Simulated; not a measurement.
`C[Si](C)(C)[GeH3]`, relaxed with RKS PBE-D4/def2-SVP from a rough embedded geometry. The force threshold is 0.03 eV/Å; the program also tests the step.

Charge 0, multiplicity 1.

Start:

```xyz
17

C    -1.107   -1.523    0.035
Si   -0.068   -0.027    0.116
C     1.279   -0.321    1.336
C    -1.079    1.403    0.727
Ge    0.847    0.443   -1.934
H    -0.468   -2.429   -0.349
H    -1.536   -1.794    0.995
H    -1.891   -1.412   -0.725
H     1.960    0.629    1.411
H     1.948   -1.140    1.017
H     0.867   -0.522    2.331
H    -1.911    1.578   -0.066
H    -1.587    1.141    1.616
H    -0.499    2.320    0.710
H     1.732   -0.728   -2.398
H    -0.242    0.672   -2.988
H     1.753    1.711   -1.833
```

```
step  energy (eV)  largest force (eV/Å)  largest move (Å)
   1  -67673.8143                 3.244             0.000
   2  -67674.2436                 1.161             0.111
   3  -67674.3030                 0.088             0.052
   4  -67674.3053                 0.052             0.022
   5  -67674.3055                 0.014             0.008
```

End:

```xyz
17

C    -1.125   -1.599    0.007
Si   -0.064   -0.033    0.143
C     1.336   -0.308    1.392
C    -1.140    1.430    0.689
Ge    0.891    0.457   -2.002
H    -0.520   -2.469   -0.321
H    -1.576   -1.849    0.991
H    -1.951   -1.465   -0.722
H     1.976    0.593    1.484
H     1.983   -1.157    1.091
H     0.921   -0.535    2.397
H    -1.964    1.615   -0.030
H    -1.594    1.229    1.683
H    -0.543    2.361    0.770
H     1.787   -0.704   -2.521
H    -0.199    0.704   -3.086
H     1.784    1.732   -1.963
```

Run time 9 s (4 threads of an Intel Xeon Platinum 8488C on a shared host); peak host memory 0.25 GiB.
